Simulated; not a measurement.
All-electron atom: Bh4+ in [Rn] 5f14 6d3.

Calculated with a radial shooting solver on a logarithmic mesh with Libxc functionals: Dirac Kohn-Sham, PBEsol, spin-unpolarised, spherical densities, point nucleus; open shells fill j = l - 1/2 first.

Energy parts (hartree):
| part | energy |
|---|---|
| total | -41872.4638 |
| kinetic | 57858.1982 |
| electron-nucleus | -114091.5762 |
| Hartree | 14992.3422 |
| exchange-correlation | -631.4281 |

Orbitals (lengths in bohr, moments of r in powers of bohr; <r^-3> diverges for s and p1/2; r(90%) holds 90 % of the orbital's charge):
orbital  occ.  eigenvalue (hartree)  r(90%)  <r^-3>
1s1/2       2             -6253.078  0.0201       -
2s1/2       2             -1243.958  0.0704       -
2p1/2       2             -1203.604  0.0600       -
2p3/2       4             -894.3172  0.0767   62050
3s1/2       2             -329.6491   0.171       -
3p1/2       2             -311.6569   0.164       -
3p3/2       4             -237.6256   0.195   16490
3d3/2       4             -211.5871   0.173    2978
3d5/2       6             -198.2811   0.181    2062
4s1/2       2             -92.51923   0.356       -
4p1/2       2             -84.14468   0.355       -
4p3/2       4             -63.44471   0.412    4721
4d3/2       4             -50.96740   0.411   826.7
4d5/2       6             -47.48366   0.426   553.1
4f5/2       6             -31.05757   0.412   147.9
4f7/2       8             -30.05327   0.419   135.2
5s1/2       2             -23.82670   0.698       -
5p1/2       2             -20.25007   0.720       -
5p3/2       4             -14.54770   0.840    1291
5d3/2       4              -9.50112   0.918   199.8
5d5/2       6              -8.67934   0.957   130.6
5f5/2       6              -2.89754    1.26   23.15
5f7/2       8              -2.74684    1.29   20.63
6s1/2       2              -5.09035    1.48       -
6p1/2       2              -3.91651    1.63       -
6p3/2       4              -2.87194    1.96   221.9
6d3/2       3              -1.58594    2.60   21.66
6d5/2       0              -1.49888    2.73   13.75

The highest occupied level is 6d3/2 at -43.156 eV. The density falls to 0.001 e/bohr^3 at r = 3.37 bohr. Summed over all electrons, <r^2> = 46.53 bohr^2, which gives a Langevin (diamagnetic) susceptibility term of -36.9 x 10^-6 cm^3/mol. For comparison, the ionisation energy in NIST's Atomic Spectra Database is 49.0 eV (semi-empirical). In exact Kohn-Sham theory the highest level is minus the ionisation energy, but local and semilocal functionals leave it too shallow, through self-interaction and a potential that decays too fast; potentials with the right tail come closer.

Beside tabulated values, note that spin-unpolarised runs miss the spin-polarisation part of the exchange energy of open shells.

The run behind this needed 0.3 s of wall time on one thread (processor not recorded).
